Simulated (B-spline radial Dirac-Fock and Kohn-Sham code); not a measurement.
**Core and valence levels of Fr⁸⁶⁺**

System: Fr⁸⁶⁺, 1s1; nuclear rms radius 5.6951 fm (A = 223).

These are calculated numbers from a B-spline atomic structure program; the model is Dirac-Fock ΔSCF + Breit + QED. Correlation energy is missing from these numbers. Energies are counted from the vacuum level.

All terms are in eV, carry their sign (relaxation lowers the binding energy) and add up to the binding energy; ⟨r⟩ is the mean radius of the orbital in the initial state.

```
subshell  −ε (Koopmans)  relaxation  Breit  self-energy  vacuum polarisation  binding energy  ⟨r⟩ (bohr)
      1s       116075.4        0.00   0.00      -284.29                65.60        115856.7       0.015
```

For the deepest level, K (1s), the Breit terms make up 0.000 % of the binding energy, QED -0.189 % and orbital relaxation 0.000 %.

Going to the tabulated ground configuration of the next ion removes an electron from K (1s), computed at 115856.7 eV. NIST lists 115857.5 ± 0.7 eV as the ionisation energy of this species (theoretical), +0.83 eV from the computed value.
